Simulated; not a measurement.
`C[Si](C)(N)Cl` + H–F → `C[Si](N)(F)Cl` + CH₄ at 500 K and 1 bar (ligand exchange at the Si–C bond).

Computed with an electronic-structure code on PBE0-D4/def2-TZVP structures; ΔE is electronic, products minus reactants. CCSD(T)/CBS adds triple-zeta CCSD(T) − MP2 to the extrapolated MP2 energy (def2 sets, frozen cores). This one scheme is used for every species. Each species was taken in one conformer, which may not be the lowest.

```
        species  CCSD(T)/CBS energy (Eh)  H − E (kJ/mol)  S (J/(mol·K))
`C[Si](C)(N)Cl`               -884.60739           323.8          445.6
            H–F               -100.39570            39.4          188.7
`C[Si](N)(F)Cl`               -944.59780           227.4          419.7
            CH₄                -40.46206           135.6          206.8
```

H − E and S are ideal-gas, rigid-rotor, harmonic terms from PBE0-D4/def2-TZVP, for one conformer and one mirror image of each species. 1 Eh = 2625.50 kJ/mol, R = 8.31446 J/(mol·K).

Problem. By hand: ΔE, ΔH, ΔS and ΔG.

Solution. ΔE = (-944.59780) + (-40.46206) − (-884.60739) − (-100.39570) = -0.05677 Eh = -149.0 kJ/mol. Δ(H − E) = 227.4 + 135.6 − 323.8 − 39.4 = -0.2, so ΔH = -149.2 kJ/mol. ΔS = 419.7 + 206.8 − 445.6 − 188.7 = -7.8 J/(mol·K). ΔG = -149.2 − 500 × (-7.8)/1000 = -145.3 kJ/mol.

Problem. By hand: the equilibrium constant, and the temperature at which ΔG would vanish if ΔH and ΔS stayed fixed.

Solution. log₁₀ K = −ΔG/(RT ln 10) = 15.2. ΔG = 0 at ΔH/ΔS = 19128 K, far beyond where these terms or the molecules hold.

The number of gas molecules stays the same, so ΔS is small and ΔH decides. A doubt of 5 kJ/mol in ΔE shifts log₁₀ K by 0.5 here. Other conformers and mirror images would add mixing entropy, several J/(mol·K) or more a flexible species. These are equilibria of isolated gas molecules and say nothing of rates. Largest T1 diagnostic: 0.010 (customary marks: 0.02 for closed shells, 0.045 for open ones).

Wall-clock times of runs on species here (2 to 13 atoms): PBE0-D4/def2-TZVP relaxation (4 runs), 0.76 to 48 s each; PBE0-D4/def2-TZVP vibrational analysis (4 runs), 1.2 s to 4.1 min each. They ran on 2 to 4 threads of Arm Neoverse V1 (where recorded). Some hosts were shared, and the program was a development build.
